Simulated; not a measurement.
A set of 12 reactions (substitution), with CCSD(T)/CBS values in kJ/mol:

| reaction | ΔE |
| --- | --- |
| `COCC=N` + `C=N` → `C=NC=N` + `COC` | -8.4 |
| `CNBCN` + `[OH][GeH3]` → `NC[O][GeH3]` + `BNC` | 40.8 |
| `CC(C)(C)CO` + HCl → `CC(C)(C)Cl` + CH₃OH | 19.3 |
| `SCc1ccccc1` + CH₃NH₂ → `CNCS` + `c1ccccc1` | 35.3 |
| `N=C(S)[TeH]` + H₂S → `N=C(S)S` + H₂Te | 11.9 |
| `CO[SiH2]CC[Si](F)(F)F` + H₂S → `CO[SiH2]CS` + `C[Si](F)(F)F` | -8.7 |
| `B[CH](Cl)[GeH3]` + H–F → `B[CH](F)[GeH3]` + HCl | 43.2 |
| `C[SiH]1CN1` + `CO[SiH2][SeH]` → `CO[SiH2][Se]C` + `C1N[SiH2]1` | 46.3 |
| `C[CH2][AlH][CH2]C` + `CO[Si](N)(F)Cl` → `CN[Si](F)(Cl)OC` + `C[CH2][AlH][CH3]` | 22.0 |
| `CCN` + `NBO` → `NBOCN` + CH₄ | 24.8 |
| `CN[Si](F)(Cl)OC` + `O[SiH2]S` → `CO[SiH2]S` + `CN[Si](O)(F)Cl` | 7.2 |
| `FCSS` + `C#CCO` → `C#CCOCF` + `SS` | 6.0 |

Program: an electronic-structure code. Geometries: PBE0-D4/def2-TZVP. ΔE: electronic, gas phase. CBS: MP2 limit from def2 TZ/QZ plus the TZ coupled-cluster correction, frozen cores. This one scheme is used for every species. Functionals use def2-TZVPP. B3LYP here is the variant with VWN-RPA as its local correlation; programs differ in this. Elements past krypton have def2 core potentials. For Ge, Se, Te outer-core shells are correlated without core-valence functions, which leaves a few kJ/mol of doubt a bond. Scalar relativity is left out up to krypton. Each species was taken in one conformer, which may not be the lowest.

Problem. Give the mean, mean absolute and largest difference (level minus CCSD(T)/CBS, kJ/mol) for: PBE0-D4, B3LYP-D4, ωB97X-V, ωB97M-V, B2PLYP, r2SCAN, SCS-MP2/def2-TZVPP, CCSD(T)/def2-TZVPP, HF/def2-QZVPP, MP2/def2-QZVPP, SCS-MP2/def2-QZVPP, HF/CBS(def2), MP2/CBS(def2), CCSD/CBS(def2). (Estimate.)

Solution. Computed: 
```json
{"level": "PBE0-D4", "mean": "-2.5", "mean absolute": "3.3", "largest": "-12.1"}
{"level": "B3LYP-D4", "mean": "-4.5", "mean absolute": "5.2", "largest": "-16.2"}
{"level": "ωB97X-V", "mean": "-3.8", "mean absolute": "4.5", "largest": "-15.5"}
{"level": "ωB97M-V", "mean": "-2.5", "mean absolute": "3.5", "largest": "-14.7"}
{"level": "B2PLYP", "mean": "-4.4", "mean absolute": "4.5", "largest": "-13.4"}
{"level": "r2SCAN", "mean": "-4.9", "mean absolute": "5.6", "largest": "-20.0"}
{"level": "SCS-MP2/def2-TZVPP", "mean": "-1.5", "mean absolute": "1.9", "largest": "-4.7"}
{"level": "CCSD(T)/def2-TZVPP", "mean": "-1.5", "mean absolute": "2.9", "largest": "-7.1"}
{"level": "HF/def2-QZVPP", "mean": "-7.5", "mean absolute": "8.5", "largest": "-15.4"}
{"level": "MP2/def2-QZVPP", "mean": "1.8", "mean absolute": "2.8", "largest": "9.8"}
{"level": "SCS-MP2/def2-QZVPP", "mean": "-0.5", "mean absolute": "1.6", "largest": "-3.3"}
{"level": "HF/CBS(def2)", "mean": "-7.5", "mean absolute": "8.5", "largest": "-15.3"}
{"level": "MP2/CBS(def2)", "mean": "2.4", "mean absolute": "3.8", "largest": "12.7"}
{"level": "CCSD/CBS(def2)", "mean": "-0.1", "mean absolute": "1.1", "largest": "2.2"}
```

The largest T1 diagnostic in the set is 0.014, for `N=C(S)S` (customary mark 0.02).

CCSD(T)/CBS is a level of theory with its own doubt, and the functionals carry their triple-zeta basis error, so these figures describe this set and don't rank the functionals.

Wall-clock times of runs on species here (2 to 18 atoms): PBE0-D4/def2-TZVPP single point (45 runs), 0.15 to 16 s each on 2 to 4 threads, plus one NVIDIA H100 GPU for 5 of the runs; B97M-V/def2-TZVPP single point (35 runs), 0.45 to 14 s each on 2 to 4 threads, plus one NVIDIA H100 GPU for 2 of the runs; CCSD(T)/def2-QZVPP single point (12 runs), 0.75 to 87 s each on 2 to 4 threads, plus one NVIDIA H100 GPU for 3 of the runs; wB97M-V/def2-TZVPP single point (45 runs), 0.55 to 25 s each on 2 to 4 threads, plus one NVIDIA H100 GPU for 5 of the runs; PBE0-D4/def2-TZVP relaxation (45 runs), 0.6 to 88 s each on 2 to 4 threads, plus one NVIDIA H100 GPU for 6 of the runs; PBE0-D4/def2-TZVP vibrational analysis (33 runs), 1.2 s to 5 min each on 2 to 4 threads, plus one NVIDIA H100 GPU for 2 of the runs. They ran on various AMD EPYC, Arm Neoverse and Intel Xeon processors (where recorded). Some hosts and some GPUs were shared, so the times are rough. The program was a development build.
